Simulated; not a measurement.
Results of a calculation; reference values are marked as such.
Species: Cf13+. Configuration: [Hg] 5f3 6p2. Level of theory: scalar-relativistic Kohn-Sham, PBE, spin-polarised, spherical densities, finite nucleus; open shells are filled with parallel spins first (spin-orbit coupling, left out, can overturn this in heavy ions); Fermi nuclear charge, rms radius 5.84 fm (estimated from 0.836 A^(1/3) + 0.57 fm) (a radial shooting solver on a logarithmic mesh with Libxc functionals).

Unscreened Slater integrals over Kohn-Sham orbitals (hartree). They are taken over the spin-up orbitals.

\begin{tabular}{lr}
integral & value \\ \hline
F0(6p,6p) & 0.69252 \\
F2(6p,6p) & 0.38205 \\
F0(6p,5f) & 0.78608 \\
F2(6p,5f) & 0.34931 \\
G2(6p,5f) & 0.17742 \\
G4(6p,5f) & 0.14428 \\
F0(6p,6s) & 0.73281 \\
G1(6p,6s) & 0.46759 \\
F0(6p,5d) & 0.82096 \\
F2(6p,5d) & 0.31100 \\
G1(6p,5d) & 0.090627 \\
G3(6p,5d) & 0.091037 \\
F0(5f,5f) & 0.99569 \\
F2(5f,5f) & 0.51811 \\
F4(5f,5f) & 0.34833 \\
F6(5f,5f) & 0.25978 \\
F0(5f,6s) & 0.86042 \\
G3(5f,6s) & 0.23582 \\
F0(5f,5d) & 1.0834 \\
F2(5f,5d) & 0.55293 \\
F4(5f,5d) & 0.36974 \\
G1(5f,5d) & 0.68109 \\
G3(5f,5d) & 0.42920 \\
G5(5f,5d) & 0.30980 \\
F0(6s,6s) & 0.78639 \\
F0(6s,5d) & 0.90741 \\
G2(6s,5d) & 0.16069 \\
F0(5d,5d) & 1.2048 \\
F2(5d,5d) & 0.64084 \\
F4(5d,5d) & 0.43975 \\
\end{tabular}

Derived for the open shells (J is the average intra-shell exchange parameter used in DFT+U). 5f: F4/F2 = 0.672, F6/F2 = 0.501, J = (286 F2 + 195 F4 + 250 F6)/6435 = 0.04368 hartree. 6p: J = F2/5 = 0.07641 hartree.

Run time: the calculation behind this took 0.35 s of wall time on one thread (processor not recorded).
